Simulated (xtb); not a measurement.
Intended: HClO (SMILES OCl), singlet, at a GFN2-xTB geometry, GFN2-xTB with ALPB(water) in xtb.

Here is a job for xtb.
```
$ xtb mol.xyz --gfn 2 --chrg 0 --uhf 0 --alpb water --json

# file mol.xyz
3

O    -0.00874070    1.09829644    0.01643599
H    -0.94458229    1.33506531    0.00439258
Cl    0.00152194    0.84424518    0.01277165
```

What the program printed (banner, timings and long lists left out):

```
   ID    Z sym.   atoms
    1    8 O      1
    2    1 H      2
    3   17 Cl     3

           -------------------------------------------------
          |                Calculation Setup                |
           -------------------------------------------------

           -------------------------------------------------
          |                 G F N 2 - x T B                 |
           -------------------------------------------------

      * Solvation model:               ALPB
        Solvent                        water
        Parameter file                 internal GFN2-xTB/ALPB
        Dielectric constant                8.0200E+01
        Reference state                gsolv [1 M gas/solution]
        Free energy shift                  1.0808E-03 Eh       6.7819E-01 kcal/mol
        Temperature                        2.9815E+02 K
        Density                            1.0000E+00 kg/L
        Solvent mass                       1.8000E+01 g/mol
        Interaction kernel             P16
        Born radius scaling (c1)           1.4744E+00
        Born radii integrator          GBOBC
        Born offset                        0.0000E+00 a0       0.0000E+00 AA
        H-bond correction              true
        Ion screening                  false
        Surface tension                    1.0000E-05 Eh       1.5569E+01 dyn/cm
        Grid points                               230 per atom

          ...................................................
          :                      SETUP                      :
          :.................................................:
          :  # basis functions                  15          :
          :  # atomic orbitals                  14          :
          :  # shells                            6          :
          :  # electrons                        14          :
          :  max. iterations                   250          :
          :  Hamiltonian                  GFN2-xTB          :
          :  restarted?                      false          :
          :  GBSA solvation                   true          :
          :  PC potential                    false          :
          :  electronic temp.          300.0000000     K    :
          :  accuracy                    1.0000000          :
          :  -> integral cutoff          0.2500000E+02      :
          :  -> integral neglect         0.1000000E-07      :
          :  -> SCF convergence          0.1000000E-05 Eh   :
[...]
         7        1.4994           -1.1145740             -30.3291 (HOMO)
         8        0.5006           -1.1124897             -30.2724 (LUMO)
         9                         -1.0666458             -29.0249
        10                          0.0695995               1.8939
        11                          2.8126358              76.5357
        12                         11.0946853             301.9018
        13                         13.4587783             366.2320
        14                         47.3172007            1287.5666
      -------------------------------------------------------------
                  HL-Gap            0.0020843 Eh            0.0567 eV
             Fermi-level           -1.1135319 Eh          -30.3007 eV

     #   Z          covCN         q      C6AA      α(0)
     1   8 O        1.745     6.640     0.223     0.637
     2   1 H        1.651     1.130     0.061     0.386
     3  17 Cl       1.786    -7.770  2218.978    72.068

 Mol. C6AA /au·bohr⁶  :       2286.692341
 Mol. C8AA /au·bohr⁸  :      94389.870984
 Mol. α(0) /au        :         73.091224

Wiberg/Mayer (AO) data.
largest (>0.10) Wiberg bond orders for each atom

 ---------------------------------------------------------------------------
     #   Z sym  total        # sym  WBO       # sym  WBO       # sym  WBO
 ---------------------------------------------------------------------------
     1   8 O   -1.919
     2   1 H   -0.285
     3  17 Cl  -2.194
 ---------------------------------------------------------------------------

molecular dipole:
                 x           y           z       tot (Debye)
 q only:       -2.149       4.236       0.028
   full:       -1.942       2.861       0.011       8.790
molecular quadrupole (traceless):
                xx          xy          yy          xz          yz          zz
 q only:       -4.408      -8.029      14.217      -0.031       0.229      -9.809
  q+dip:       -3.101      -7.440      11.355      -0.026       0.172      -8.254
   full:       -3.651      -7.580      10.907      -0.054       0.148      -7.256

           -------------------------------------------------
          | TOTAL ENERGY               94.943808843676 Eh   |
          | GRADIENT NORM             645.855639736875 Eh/α |
          | HOMO-LUMO GAP               0.056715936972 eV   |
           -------------------------------------------------

normal termination of xtb
```

**Question.** Diagnose this run.

**Answer.** Atom 3 was placed far too close to atom 1. The run ends without an error, but with the wrong result: 94.94381 Eh against -9.07204 Eh for the correct input (104.02 Eh). Signs: gap 0.06 eV in place of 4.51 eV; gradient norm 645.856 Eh/bohr in place of 0.010 Eh/bohr. Mend: move it back to a bonding distance.
```diff
-Cl    0.00152194    0.84424518    0.01277165
+Cl     0.05967693    -0.59537863    -0.00799297
```
